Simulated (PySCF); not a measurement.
Compound: C6H7N.
SMILES: `C#CCCCC#N`

Torsions of this conformer, `[CH:1]#[C:2][CH2:3][CH2:4][CH2:5][C:6]#[N:7]`: C2–C3–C4–C5 61°, C3–C4–C5–C6 63°.

The closed-shell ground state was solved at several levels (PySCF, density fitting, gas phase, non-relativistic). One conformer (not necessarily the lowest) at the PBE0-D3(BJ)/def2-SVP geometry, without solvent, vibrations or thermal averaging.

```
          level  basis functions  HOMO (eV)  LUMO (eV)  gap (eV)  dipole (D)
    B3LYP/pcJ-1              259      -7.76       0.18      7.94        3.85
      LDA/pcJ-1              259      -6.94      -0.78      6.16        3.87
  B3LYP/cc-pVTZ              308      -7.73       0.11      7.84        3.83
     PBE0/pcJ-1              259      -8.01       0.45      8.46        3.88
  PBE0/pcSseg-1              154      -8.02       0.44      8.46        3.86
B3LYP/def2-TZVP              259      -7.76       0.06      7.82        3.89
      KT2/pcJ-1              259      -6.77      -0.59      6.18        3.75
CAM-B3LYP/pcJ-1              259      -9.38       1.48     10.86        3.89
```

(1) Estimate the row for B3LYP/def2-SVPD, a basis of 196 functions; the other rows only guide the guess.

(2) Over all these levels, which gives the widest orbital gap and which the narrowest?

(3) How much does the basis alone move the frontier levels among the 4 B3LYP rows (the withheld one included)?

(4) In the pcJ-1 basis, how does the gap go with the fixed share of exact exchange?

(5) How far do the dipole and the HOMO energy spread over the levels?

Answers

(1) HOMO -7.80 eV, LUMO -0.10 eV, gap 7.70 eV, dipole 3.89 D.

(2) CAM-B3LYP/pcJ-1 (range-separated hybrid) has the widest, 10.86 eV, and LDA/pcJ-1 (LDA) the narrowest, 6.16 eV. The two share the basis. From the narrowest to the widest the HOMO moves by -2.44 eV and the LUMO by +2.26 eV.

(3) The HOMO by 0.07 eV and the LUMO by 0.28 eV. By rising basis size (HOMO, LUMO in eV): def2-SVPD -7.80, -0.10; pcJ-1 -7.76, 0.18; def2-TZVP -7.76, 0.06; cc-pVTZ -7.73, 0.11.

(4) LDA (0 %) 6.16 eV; KT2 (0 %) 6.18 eV; B3LYP (20 %) 7.94 eV; PBE0 (25 %) 8.46 eV. Each rise in the share widens the gap here.

(5) The dipole runs from 3.75 to 3.89 D (mean 3.86 D) and the HOMO from -9.38 to -6.77 eV.

Timing: 8 timed runs behind this (inputs of 14 atoms) took 21 s to 2.5 min of wall time each (median 48 s), on one thread (processor not recorded). For example: PBE0/pcSseg-1 NMR shielding, 21 s; LDA/pcJ-1 indirect spin-spin coupling, 28 s; PBE0/pcJ-1 indirect spin-spin coupling, 46 s; B3LYP/cc-pVTZ indirect spin-spin coupling, 50 s; B3LYP/pcJ-1 indirect spin-spin coupling, 56 s; TDDFT B3LYP/def2-SVPD, 2.5 min. Each time covers all that its run computed.
